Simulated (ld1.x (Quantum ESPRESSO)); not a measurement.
**Cutoff test, Zr, TM**

- Element: Zr (Z = 40)
- Generator: ld1.x (Quantum ESPRESSO) 7.5
- Type: norm-conserving Troullier–Martins (Kleinman–Bylander form)
- Functional: PBEsol
- Relativity: scalar-relativistic
- Frozen core: [Ar] 3d10
- Valence charge: 12
- Reference configuration: 4s2 4p6 4d2.5 5s1.5 5p0
- Partial waves: 4s (bound): rc 1.15 bohr; 4d (bound): rc 2.30 bohr; 4p (bound): rc 2.05 bohr
- Local potential: the p channel
- Core correction: none

Occupied shells without a wave of their own: 5s. They enter only through the test configuration that unscreens the potential.

The pseudo-atom Hamiltonian at the reference potential is diagonalised in spherical Bessel functions j_l(qr) that vanish at 20 bohr, with q² up to the cutoff. All-electron valence levels (Ry): 4s -3.9203, 5s -0.3047, 4d -0.2149, 4p -2.3066, 5p -0.0948.

Task: How do the lowest levels (Ry) of each channel move with the cutoff, and are there ghosts?

Result:

```csv
cutoff (Ry),s #1,s #2,d #1,d #2,p #1,p #2,p #3,f #1,f #2,Σ f·Δε (mRy)
8,-2.7040,-0.1744,-0.0652,0.0609,-2.0044,-0.0727,0.0524,0.1009,0.2168,4826.5
12,-3.1675,-0.2155,-0.1387,0.0548,-2.2405,-0.0902,0.0471,0.1009,0.2167,2237.1
21,-3.7349,-0.2806,-0.2061,0.0515,-2.3056,-0.0984,0.0449,0.1009,0.2167,445.5
30,-3.8702,-0.3028,-0.2143,0.0512,-2.3061,-0.0986,0.0448,0.1009,0.2167,118.2
40,-3.8946,-0.3079,-0.2148,0.0511,-2.3065,-0.0986,0.0448,0.1009,0.2167,58.3
50,-3.8966,-0.3082,-0.2149,0.0511,-2.3066,-0.0986,0.0448,0.1009,0.2167,53.3
70,-3.9120,-0.3108,-0.2149,0.0511,-2.3066,-0.0986,0.0448,0.1009,0.2167,18.6
90,-3.9189,-0.3119,-0.2149,0.0511,-2.3066,-0.0986,0.0448,0.1009,0.2167,3.2
110,-3.9195,-0.3119,-0.2149,0.0511,-2.3066,-0.0986,0.0448,0.1009,0.2167,1.9
160,-3.9202,-0.3120,-0.2149,0.0511,-2.3066,-0.0986,0.0448,0.1009,0.2167,0.4
200,-3.9203,-0.3121,-0.2149,0.0511,-2.3066,-0.0986,0.0448,0.1009,0.2167,0.1
400,-3.9204,-0.3121,-0.2149,0.0511,-2.3066,-0.0986,0.0448,0.1009,0.2167,0.0
```

Result: no extra level below or beside the all-electron valence levels (s, d, p, f tested); 10 mRy is reached at 80 Ry and 1 mRy at 160 Ry.

Its largest configuration-test error is -418 meV.

Cost: the run behind this took 4.4 s of wall time on one thread (processor not recorded).
